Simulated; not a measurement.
Problem. The mendelevium ion Md4+, 97 electrons, occupied as [Rn] 5f10.5 6f0.5 (fractional occupations, a model configuration). All-electron calculation, Dirac Kohn-Sham, PBE, spin-unpolarised, spherical densities, point nucleus; open shells fill j = l - 1/2 first. Program: a radial shooting solver on a logarithmic mesh with Libxc functionals.

Spin-orbit splittings of the eigenvalues, e(l+1/2) - e(l-1/2), with zeta = 2 splitting/(2l+1) and mean radii in bohr:

| shell | occ. | splitting (eV) | zeta (eV) | <r> j=l-1/2 | <r> j=l+1/2 |
|---|---|---|---|---|---|
| 2p | 6 | 6170 | 4113 | 0.03875 | 0.05031 |
| 3p | 6 | 1456 | 971.0 | 0.1188 | 0.1395 |
| 3d | 10 | 276.9 | 110.8 | 0.1196 | 0.1255 |
| 4p | 6 | ? | ? | 0.2711 | 0.3103 |
| 4d | 10 | 69.93 | 27.97 | 0.3037 | 0.3148 |
| 4f | 14 | 19.54 | 5.584 | 0.2970 | 0.3023 |
| 5p | 6 | 104.0 | 69.34 | 0.5719 | 0.6532 |
| 5d | 10 | 15.40 | 6.162 | 0.7106 | 0.7376 |
| 5f | 10.5 | 2.443 | 0.6980 | 0.9750 | 0.9995 |
| 6p | 6 | 18.36 | 12.24 | 1.307 | 1.529 |
| 6f | 0.5 | 0.1285 | 0.03671 | 3.713 | 3.753 |

Estimate the 4p splitting.

Solution. 397.2 eV (zeta = 264.8 eV).

The calculation behind this needed 0.31 s of wall time on one thread (processor not recorded).
